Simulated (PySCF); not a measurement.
Isomers of CH11NOSi3.

All values: PBE0/pcSseg-1 (PySCF) at PBE0-D3(BJ)/def2-SVP geometries, gas phase, one conformer each.

**Question.** Rank by LUMO energy, lowest first.
A. `[CH3:1][NH:2][SiH2:3][SiH2:4][O:5][SiH3:6]` with C1–N2–Si3–Si4 152°, N2–Si3–Si4–O5 -44°, Si3–Si4–O5–Si6 14°
B. `[CH3:1][NH:2][Si@H:3]([SiH3:4])[O:5][SiH3:6]` with C1–N2–Si3–Si4 45°, N2–Si3–O5–Si6 -31°
C. `[CH3:1][Si@:2]([NH2:3])([SiH3:4])[O:5][SiH3:6]` with C1–Si2–N3–H -167° and 37°, C1–Si2–O5–Si6 -120°
D. `[CH3:1][SiH2:2][Si@@H:3]([NH2:4])[O:5][SiH3:6]` with C1–Si2–Si3–N4 -52°, Si2–Si3–N4–H -168° and 44°, Si2–Si3–O5–Si6 -54°

**Answer.** A (-0.27 eV), D (-0.09 eV), B (0.08 eV), C (0.29 eV).

All values together:

| SMILES | μ (D) | HOMO (eV) | LUMO (eV) | lowest IAO charge (e) | highest IAO charge (e) | lowest Hirshfeld charge (e) | highest Hirshfeld charge (e) |
| --- | --- | --- | --- | --- | --- | --- | --- |
| CN[Si@H]([SiH3])O[SiH3] | 2.07 | -7.02 | 0.08 | -0.879 (O) | +0.945 (Si) | -0.319 (O) | +0.376 (Si) |
| C[SiH2][Si@@H](N)O[SiH3] | 1.96 | -7.52 | -0.09 | -0.877 (O) | +0.941 (Si) | -0.319 (O) | +0.375 (Si) |
| C[Si@](N)([SiH3])O[SiH3] | 1.95 | -7.52 | 0.29 | -0.879 (O) | +1.111 (Si) | -0.320 (O) | +0.390 (Si) |
| CN[SiH2][SiH2]O[SiH3] | 1.88 | -6.84 | -0.27 | -0.865 (O) | +0.843 (Si) | -0.310 (O) | +0.367 (Si) |

Conformers: `[CH3:1][NH:2][Si@H:3]([SiH3:4])[O:5][SiH3:6]` with C1–N2–Si3–Si4 45°, N2–Si3–O5–Si6 -31°; `[CH3:1][SiH2:2][Si@@H:3]([NH2:4])[O:5][SiH3:6]` with C1–Si2–Si3–N4 -52°, Si2–Si3–N4–H -168° and 44°, Si2–Si3–O5–Si6 -54°; `[CH3:1][Si@:2]([NH2:3])([SiH3:4])[O:5][SiH3:6]` with C1–Si2–N3–H -167° and 37°, C1–Si2–O5–Si6 -120°; `[CH3:1][NH:2][SiH2:3][SiH2:4][O:5][SiH3:6]` with C1–N2–Si3–Si4 152°, N2–Si3–Si4–O5 -44°, Si3–Si4–O5–Si6 14°.

Cost: 4 timed runs behind this (PBE0/pcSseg-1 NMR shielding; inputs of 17 atoms) needed 19 to 24 s of wall time each, on one thread (processor not recorded).
